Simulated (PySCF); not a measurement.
Species: C₃H₈FN₂Si (doublet state).
Geometry (GFN2-xTB, Å), atoms numbered from 1 in this order:
```xyz
15
C3H8FN2Si angstrom
C     -1.746   -0.493    0.448
C     -0.754    0.204   -0.504
C      0.217   -0.758   -1.094
N      1.507   -0.567   -0.637
Si     1.635    0.693    0.530
F      2.745    1.781    0.109
N      0.045    1.198    0.187
H     -2.335   -1.225   -0.097
H     -2.420    0.236    0.894
H     -1.196   -0.995    1.240
H     -1.342    0.706   -1.291
H     -0.084   -1.712   -1.482
H      2.192   -1.257   -0.889
H      2.015    0.305    1.878
H     -0.483    1.892    0.685
```

The hyperfine couplings belong to this conformer and change with its torsions.

The species is `C[C@@H]1[CH]N[Si@@H](F)N1` [radical].

Computed with UKS B3LYP, pcH-1 on C F H N Si, non-relativistic, mean-field spin-orbit, GIAO in PySCF. Isolated species at its GFN2-xTB geometry (one conformer only). The geometry wasn't refined by DFT: couplings that depend on bond lengths, twists or pyramidal angles can differ widely from those at the functional's own minimum. No stability test was run, so a lower SCF solution isn't excluded.

**Question.** The isotropic 13C couplings are +118.2, +73.1, -23.2 MHz. Assign them to C1; C2; C3.

**Answer.** 
```
site  a_iso (MHz)  ρ(0) (bohr⁻³)                 position  distance from C3 (Å)  spin population  largest |T| (MHz)
  C1        +73.1        +0.0650          2 bonds from C3                  2.51            +0.03                7.2
  C2        -23.2        -0.0207           1 bond from C3                  1.49            -0.06                2.2
  C3       +118.2        +0.1052  largest spin population                  0.00            +0.85              142.7
```

**Question.** Match the computed a_iso(14N) values +8.3, +1.6 MHz with the sites N4; N7.

**Answer.** 
| site | a_iso (MHz) | ρ(0) (bohr⁻³) | position | distance from C3 (Å) | spin population | largest \|T\| (MHz) |
| --- | --- | --- | --- | --- | --- | --- |
| N4 | +8.3 | +0.0258 | 1 bond from C3 | 1.38 | +0.15 | 20.7 |
| N7 | +1.6 | +0.0049 | 2 bonds from C3 | 2.34 | 0.00 | 0.5 |

**Question.** Match the computed a_iso(1H) values +76.8, -37.2, -14.2, +6.4, -2.2, +1.7 MHz (means over equivalent nuclei) with the sites H8/H9/H10; H11; H12; H13; H14; H15.

**Answer.** 
| site | a_iso (MHz) | ρ(0) (bohr⁻³) | position | distance from C3 (Å) | bound to | spin population there | largest \|T\| (MHz) |
| --- | --- | --- | --- | --- | --- | --- | --- |
| H8/H9/H10 | +1.7 | +0.0004 | γ, 3 bonds from C3 | 2.99 | C1 | +0.03 | 5.6 |
| H11 | +76.8 | +0.0172 | β, 2 bonds from C3 | 2.15 | C2 | -0.06 | 9.2 |
| H12 | -37.2 | -0.0083 | α, 1 bond from C3 | 1.07 | C3 | +0.85 | 34.3 |
| H13 | -14.2 | -0.0032 | β, 2 bonds from C3, on N4 of spin population +0.15 | 2.05 | N4 | +0.15 | 17.7 |
| H14 | +6.4 | +0.0014 | γ, 3 bonds from C3 | 3.63 | Si5 | +0.02 | 3.8 |
| H15 | -2.2 | -0.0005 | γ, 3 bonds from C3 | 3.27 | N7 | 0.00 | 3.2 |

ρ(0) is the spin density at the nucleus and T the dipolar tensor; a_iso includes a spin–orbit part; entries for several nuclei are means. The Mulliken spin populations are largest on C3 (+0.85) and N4 (+0.15). The angles at C3 add up to 355.5°, so it is nearly planar; its axial dipolar tensor and the negative coupling of its proton fit spin in a p orbital normal to that plane.

Class means assume fast exchange of nuclei equivalent by connectivity; if that motion is slow, each nucleus keeps its own coupling. The three 1H nuclei of mean +1.7 MHz run from -2.9 to 10.2 MHz in the frozen geometry.

Hardware: an Arm Neoverse V1 with one thread, on a shared host. Cost: 82 s wall (grids of density and orbitals included), 0.97 GiB resident at most.
